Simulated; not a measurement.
The numbers below are computed, except where a source is named.
Species: the einsteinium ion Es80+. Configuration: [Ar] 3d1.

Level of theory: Dirac Kohn-Sham, PBE, spin-unpolarised, spherical densities, finite nucleus; open shells fill j = l - 1/2 first; Fermi nuclear charge, rms radius 5.85 fm (estimated from 0.836 A^(1/3) + 0.57 fm) (a radial shooting solver on a logarithmic mesh with Libxc functionals).

Energy parts (hartree):
| part | energy |
|---|---|
| total | -25886.4562 |
| kinetic | 34944.2719 |
| electron-nucleus | -62931.5786 |
| Hartree | 2381.3978 |
| exchange-correlation | -280.5473 |

Orbitals (lengths in bohr, moments of r in powers of bohr; r(max) is where P^2 peaks; r(90%) holds 90 % of the orbital's charge):
orbital  occ.  eigenvalue (hartree)  <1/r>    r(max)  r(90%)
1s1/2       2             -5358.607  140.6  0.007066  0.0228
2s1/2       2             -1237.271  36.44   0.04312  0.0795
2p1/2       2             -1208.588  36.43   0.03003  0.0683
2p3/2       4             -1001.886  25.02   0.03981  0.0827
3s1/2       2             -482.1140  13.92    0.1189   0.184
3p1/2       2             -470.9121  13.84    0.1091   0.176
3p3/2       4             -415.9553  10.72    0.1265   0.198
3d3/2       1             -401.4165  10.57   0.09541   0.174
3d5/2       0             -390.0887  9.989   0.09991   0.179

The highest occupied level is 3d3/2 at -10923.1 eV. The electron density at the nucleus is 1.111e+07 e/bohr^3. Summed over all electrons, <r^2> = 0.1882 bohr^2, which gives a Langevin (diamagnetic) susceptibility term of -0.149 x 10^-6 cm^3/mol. The density falls to 0.001 e/bohr^3 at r = 0.43 bohr. For comparison, the ionisation energy in NIST's Atomic Spectra Database is 11010 eV (theoretical). In exact Kohn-Sham theory the highest level is minus the ionisation energy, but local and semilocal functionals leave it too shallow, through self-interaction and a potential that decays too fast; potentials with the right tail come closer.

Beside tabulated values, note that spin-unpolarised runs miss the spin-polarisation part of the exchange energy of open shells.

Timing: the calculation behind this took 0.1 s of wall time on one thread (processor not recorded).
